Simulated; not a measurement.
Results at the PBE0-D4/def2-TZVP geometry: size of the dipole moment (ωB97M-V/def2-TZVPP) 1.32 D; HOMO–LUMO gap (ωB97M-V/def2-TZVPP) 7.45 eV; HOMO energy (PBE0/def2-TZVPP) -6.29 eV.

(1) Which molecule gave them?
A. `C1[SiH2][SnH2][S]1`
B. `[SiH3][CH]1[S][GeH2]1`
C. `[SiH3][C](=S)[GeH3]`
D. `[CH2]1[SiH2][NH][GeH2]1`

Answers

(1) C. The others give `[CH2]1[SiH2][NH][GeH2]1`: 0.74, 10.75, -7.08; `C1[SiH2][SnH2][S]1`: 2.00, 9.31, -6.58; `[SiH3][CH]1[S][GeH2]1`: 2.19, 10.16, -6.82.

Wall-clock times of runs on species here: PBE0-D4/def2-TZVP relaxation (4 runs), 23 to 90 s each. They ran on 4 threads of Arm Neoverse V1. Shared hosts; development build.
